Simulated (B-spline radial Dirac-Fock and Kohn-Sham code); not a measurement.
# X-ray form factors of mendelevium in several charge states

Calculated with an atomic code on a B-spline grid, using configuration-average Dirac-Fock orbitals.

Configurations: Md⁷⁸⁺ [Ar] 3d5; Md⁷⁹⁺ [Ar] 3d4; Md⁸⁰⁺ [Ar] 3d3; Md⁸⁴⁺ [Ne] 3s2 3p5; Md⁸⁶⁺ [Ne] 3s2 3p3; Md⁸⁷⁺ [Ne] 3s2 3p2. The first column is f₀ of Md⁷⁸⁺, the others are differences from it.

```
s (Å⁻¹)   Md⁷⁸⁺  Δ Md⁷⁹⁺  Δ Md⁸⁰⁺  Δ Md⁸⁴⁺  Δ Md⁸⁶⁺  Δ Md⁸⁷⁺
      0  23.000   -1.000   -2.000   -6.000   -8.000   -9.000
   0.05  22.995   -1.000   -1.999   -5.998   -7.997   -8.997
    0.1  22.982   -0.999   -1.997   -5.992   -7.990   -8.988
   0.15  22.959   -0.997   -1.994   -5.983   -7.977   -8.974
    0.2  22.928   -0.995   -1.990   -5.970   -7.959   -8.954
   0.25  22.887   -0.992   -1.984   -5.953   -7.936   -8.928
    0.3  22.837   -0.989   -1.977   -5.933   -7.909   -8.897
   0.35  22.779   -0.984   -1.969   -5.909   -7.876   -8.860
    0.4  22.712   -0.980   -1.960   -5.881   -7.838   -8.817
   0.45  22.637   -0.974   -1.949   -5.850   -7.796   -8.769
    0.5  22.553   -0.969   -1.938   -5.815   -7.748   -8.716
    0.6  22.360   -0.955   -1.911   -5.736   -7.640   -8.593
    0.7  22.135   -0.939   -1.880   -5.643   -7.514   -8.451
    0.8  21.880   -0.922   -1.845   -5.538   -7.371   -8.290
    0.9  21.595   -0.902   -1.806   -5.421   -7.213   -8.110
      1  21.284   -0.880   -1.763   -5.294   -7.039   -7.914
    1.1  20.947   -0.857   -1.717   -5.156   -6.852   -7.703
    1.2  20.588   -0.832   -1.668   -5.010   -6.653   -7.478
    1.4  19.808   -0.779   -1.562   -4.694   -6.223   -6.992
    1.6  18.963   -0.721   -1.448   -4.353   -5.760   -6.469
```
